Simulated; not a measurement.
Reactions of AlFGeH6Si, SMILES `[F][GeH]([AlH2])[SiH3]`.

Program: an electronic-structure code. Geometries: PBE0-D4/def2-TZVP. ΔE: electronic, gas phase. CCSD(T)/CBS is the MP2 limit (def2-TZVPP, def2-QZVPP) plus CCSD(T) − MP2 in def2-TZVPP, frozen cores. This one scheme is used for every species. Functionals use def2-TZVPP. Elements past krypton have def2 core potentials. For Ge, I, In, Se outer-core shells are correlated without core-valence functions, which leaves a few kJ/mol of doubt a bond. Scalar relativity is left out up to krypton. One conformer a species, not always the lowest. Close contacts that the SMILES don't draw, and that count in the energies: Al···F 2.00 Å in `FC[S][AlH2]`; Al···F 2.08 Å in `C=C(F)[SiH2][O][AlH2]`.

```
                                                                                reaction  CCSD(T)/CBS(def2) (kJ/mol)
         `[F][GeH]([AlH2])[SiH3]` + `[OH][InH2]` → `[SiH3][O][InH2]` + `[F][GeH2][AlH2]`                           ?
                      `[F][GeH]([AlH2])[SiH3]` + H₂O → `[OH][GeH]([F])[SiH3]` + `[AlH3]`                         -10
                    `[F][GeH]([AlH2])[SiH3]` + `CSCO` → `OCSC[SiH3]` + `[F][GeH2][AlH2]`                          25
                     `[F][GeH]([AlH2])[SiH3]` + NH₃ → `[NH2][GeH]([F])[SiH3]` + `[AlH3]`                           ?
                    `[F][GeH]([AlH2])[SiH3]` + `FCS` → `FC[S][AlH2]` + `[F][GeH2][SiH3]`                         -97
`[F][GeH]([AlH2])[SiH3]` + `C=C(F)[SiH2]O` → `C=C(F)[SiH2][O][AlH2]` + `[F][GeH2][SiH3]`                        -160
                                `[F][GeH]([AlH2])[SiH3]` + H₂ → `[F][GeH2][AlH2]` + SiH₄                           0
                            `[F][GeH]([AlH2])[SiH3]` + H₂ → `[F][GeH2][SiH3]` + `[AlH3]`                           ?
                     `[F][GeH]([AlH2])[SiH3]` + H₂Se → `[AlH2][SeH]` + `[F][GeH2][SiH3]`                        -103
                         `[F][GeH]([AlH2])[SiH3]` + HI → `[AlH2][I]` + `[F][GeH2][SiH3]`                        -133
```

Task: Fill in the missing values. (An estimate is asked.)

Result: The calculation gave: `[F][GeH]([AlH2])[SiH3]` + `[OH][InH2]` → `[SiH3][O][InH2]` + `[F][GeH2][AlH2]`: -87.0 kJ/mol; `[F][GeH]([AlH2])[SiH3]` + NH₃ → `[NH2][GeH]([F])[SiH3]` + `[AlH3]`: +7.8 kJ/mol; `[F][GeH]([AlH2])[SiH3]` + H₂ → `[F][GeH2][SiH3]` + `[AlH3]`: +12.2 kJ/mol.

Largest T1 diagnostic: 0.017, for `[OH][InH2]`.

Wall times of runs on species here (2 to 13 atoms): PBE0-D4/def2-TZVPP single point (22 runs), 0.05 to 4.7 s each on 2 to 4 threads; CCSD(T)/def2-QZVPP single point (9 runs), 0.15 to 12 s each on 2 to 4 threads, plus one NVIDIA H100 GPU for one of the runs; CCSD(T)/def2-TZVPP single point (22 runs), 0.1 s to 6.3 min each on 2 to 4 threads, plus one NVIDIA H100 GPU for one of the runs; PBE0-D4/def2-TZVP relaxation (22 runs), 0.15 to 81 s each on 2 to 4 threads; MP2/def2-QZVPP single point (13 runs), 6.5 to 45 s each on 2 to 4 threads; PBE0-D4/def2-TZVP vibrational analysis (18 runs), 0.15 s to 2.7 min each on 2 to 4 threads. They ran on various AMD EPYC, Arm Neoverse and Intel Xeon processors (where recorded). Some hosts and some GPUs were shared, and the program was a development build.
